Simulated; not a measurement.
All-electron atom: Nd III in [Kr] 4d10 4f4 5s1 5p6 5f1 (not the ground configuration). Method: scalar-relativistic Kohn-Sham, exchange-only r2SCAN, spin-polarised, spherical densities, finite nucleus; open shells are filled with parallel spins first (spin-orbit coupling, left out, can overturn this in heavy ions); meta-GGA in the generalised Kohn-Sham scheme; Fermi nuclear charge, rms radius 4.9123 fm; computed with a radial shooting solver on a logarithmic mesh with Libxc functionals.

X-ray form factor f0, the Fourier transform of the density (f0(0) = 58):

| sin(theta)/lambda (1/angstrom) | f0 (electrons) |
|---|---|
| 0.05 | 56.782 |
| 0.1 | 54.413 |
| 0.15 | 51.638 |
| 0.2 | 48.488 |
| 0.25 | 45.255 |
| 0.3 | 42.188 |
| 0.4 | 36.895 |
| 0.5 | 32.601 |
| 0.6 | 28.988 |
| 0.8 | 23.304 |
| 1 | 19.476 |
| 1.25 | 16.467 |
| 1.5 | 14.274 |
| 2 | 10.438 |

Cost: the calculation behind this took 0.22 s (wall time) on one thread (processor not recorded).
